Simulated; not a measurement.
W(C2H4)(CO)5 (C7H4O5W), 17 atoms. Hardware: 2 threads of AMD EPYC 7R13 on a shared host and a share (18 GiB) of an NVIDIA H100 80GB HBM3.

In the def2 sets W takes a core potential; there is no spin–orbit coupling. Correlated methods freeze 12 core orbitals; core or outer-core shells of W are correlated, in sets that lack core-valence functions. Single mean-field runs in def2-TZVP are fitted with def2-universal-jkfit.

Task: How many basis functions does each of these runs have, and roughly what does it cost? r2SCAN-D4/def2-TZVP, charge 0 singlet, energy, from earlier orbitals; PBE0-D4/def2-TZVP, charge 0 triplet, energy, from earlier orbitals; r2SCAN-D4/def2-SVP, charge 1 doublet, relaxation, 8 steps; CAM-B3LYP-D4/def2-TZVP, charge -1 doublet at the geometry of the charge 0 singlet, energy, from earlier orbitals; RPA@PBE/def2-TZVP, charge 0 singlet, energy, from earlier orbitals; HF/def2-TZVP, charge 0 singlet, energy and forces, from earlier orbitals; r2SCAN-D4/def2-TZVP, charge 0 triplet, energy, from earlier orbitals; r2SCANh-D4/def2-TZVP, charge -1 doublet at the geometry of the charge 0 singlet, energy, from earlier orbitals; r2SCAN-D4/def2-TZVP, charge 1 doublet at the geometry of the charge 0 singlet, energy, from earlier orbitals; PBE0-D4/def2-TZVP, charge -1 doublet at the geometry of the charge 0 singlet, energy; r2SCANh-D4/def2-TZVP, charge 0 triplet, energy, from earlier orbitals; r2SCANh-D4/def2-TZVP, charge 0 singlet, energy, from earlier orbitals.

Result: Other jobs shared the machine, so times can vary by a factor of up to 3.

```csv
run,functions,fitting or Cholesky vectors,wall time,peak host memory (GiB)
"r2SCANh-D4/def2-TZVP, charge 0 singlet, energy, from earlier orbitals",436,1209,3.4 s,0.88
"HF/def2-TZVP, charge 0 singlet, energy and forces, from earlier orbitals",436,1209,3.9 s,0.88
"r2SCAN-D4/def2-TZVP, charge 0 singlet, energy, from earlier orbitals",436,1209,4.6 s,0.88
"r2SCAN-D4/def2-TZVP, charge 1 doublet at the geometry of the charge 0 singlet, energy, from earlier orbitals",436,1209,4.7 s,1.1
"RPA@PBE/def2-TZVP, charge 0 singlet, energy, from earlier orbitals",436,2986,6.5 s,2.2
"PBE0-D4/def2-TZVP, charge 0 triplet, energy, from earlier orbitals",436,1209,9 s,0.91
"CAM-B3LYP-D4/def2-TZVP, charge -1 doublet at the geometry of the charge 0 singlet, energy, from earlier orbitals",436,1209,9 s,0.99
"r2SCANh-D4/def2-TZVP, charge -1 doublet at the geometry of the charge 0 singlet, energy, from earlier orbitals",436,1209,10 s,1.1
"r2SCANh-D4/def2-TZVP, charge 0 triplet, energy, from earlier orbitals",436,1209,13 s,1
"PBE0-D4/def2-TZVP, charge -1 doublet at the geometry of the charge 0 singlet, energy",436,1209,21 s,0.98
"r2SCAN-D4/def2-SVP, charge 1 doublet, relaxation, 8 steps",220,2360,37 s,0.93
"r2SCAN-D4/def2-TZVP, charge 0 triplet, energy, from earlier orbitals",436,1209,45 s,2.1
```
